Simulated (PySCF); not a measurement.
**Frontier orbitals and the lowest excitations**

Species: C3H10Ge2Se.
Atom-mapped SMILES: `[CH2:1]=[CH:2][CH2:3][GeH2:4][Se:5][GeH3:6]` (hydrogens: H7, H8 on C1; H9 on C2; H10, H11 on C3; H12, H13 on Ge4; H14, H15, H16 on Ge6)

Geometry (PBE0-D3(BJ)/def2-SVP, Å), atoms numbered from 1 in this order:
```
atom  x, y, z in Å
C1    -3.2338    0.3978    0.0861
C2    -1.9941    0.2240    0.5546
C3    -0.9019   -0.5066   -0.1458
Ge4    0.3065    0.7808   -1.0187
Se5    2.1395   -0.3143   -2.0280
Ge6    3.3262   -0.7297   -0.0404
H7    -3.9754    0.9771    0.6415
H8    -3.5515   -0.0368   -0.8675
H9    -1.7273    0.6856    1.5141
H10   -0.2969   -1.1131    0.5462
H11   -1.2849   -1.1707   -0.9356
H12   -0.4296    1.4946   -2.1660
H13    0.8302    1.8051    0.0095
H14    4.6629   -1.3549   -0.4693
H15    2.5546   -1.7091    0.8661
H16    3.5604    0.5879    0.7210
```

Method: TDDFT CAM-B3LYP/def2-SVPD, vertical, gas phase, core orbitals frozen in the response in PySCF 2.14.0, density-fitted response routines. Relativistic effects, spin–orbit coupling among them, are left out although an element past zinc is present.

Frontier orbitals with the atoms that hold most of them (Löwdin shares over 4%, at most four atoms; ? is withheld):

```json
{"orbital": "LUMO+2", "ε (eV)": "0.84", "atoms": "Ge6 27%, Ge4 19%, Se5 12%, H14 7%"}
{"orbital": "LUMO+1", "ε (eV)": "0.40", "atoms": "Se5 33%, Ge4 15%, C1 12%, C2 9%"}
{"orbital": "LUMO", "ε (eV)": "?", "atoms": "?"}
{"orbital": "HOMO", "ε (eV)": "-7.91", "atoms": "Se5 62%, Ge4 8%, Ge6 8%, C3 6%"}
{"orbital": "HOMO-1", "ε (eV)": "-8.65", "atoms": "?"}
{"orbital": "HOMO-2", "ε (eV)": "-9.68", "atoms": "Se5 53%, Ge6 12%, Ge4 11%, H13 6%"}
{"orbital": "HOMO-3", "ε (eV)": "-10.10", "atoms": "Se5 32%, Ge4 20%, Ge6 18%, H12 13%"}
```

Which atoms hold the HOMO-1, and with what shares?

C1 (bonded to C and 2 H) 26%; C2 (bonded to 2 C and H) 22%; Se5 (bonded to 2 Ge) 22%; C3 (bonded to C, Ge and 2 H) 8%. By element: carbon 57%, selenium 22%.

Give the leading atoms of the LUMO.

Se5 (bonded to 2 Ge) 37%; Ge6 (bonded to Se and 3 H) 27%; H15 (bonded to Ge) 9%; H16 (bonded to Ge) 9%. By element: selenium 37%, germanium 27% or more, hydrogen 17% or more.

What is the LUMO energy, and the HOMO–LUMO gap?

ε(LUMO) = 0.30 eV; the gap is 8.21 eV (0.3015 hartree).

The HOMO–LUMO gap is 8.21 eV. Where does the response calculation put the lowest singlet, and from which orbitals?

S1 is at 5.01 eV (f = 0.0037), 3.20 eV below the gap, made of HOMO→LUMO (62%), HOMO→LUMO+1 (20%). 

Next come S2 at 5.21 eV (f 0.044), HOMO→LUMO+1 (63%), HOMO→LUMO (23%); S3 at 6.10 eV (f 0.0006), HOMO→LUMO+2 (69%), HOMO→LUMO+3 (15%); S4 at 6.27 eV (f 0.090), HOMO→LUMO+3 (55%), HOMO→LUMO+2 (19%), HOMO→LUMO+5 (9%); S5 at 6.44 eV (f 0.481), HOMO-1→LUMO+1 (61%), HOMO-1→LUMO (13%), HOMO→LUMO+4 (8%).

Löwdin shares depend on the basis, the more so with diffuse functions.

One conformer stands for the species.

Run time: the TDDFT CAM-B3LYP/def2-SVPD run behind this (16 atoms in its input) needed 6.1 min on one thread (processor not recorded).
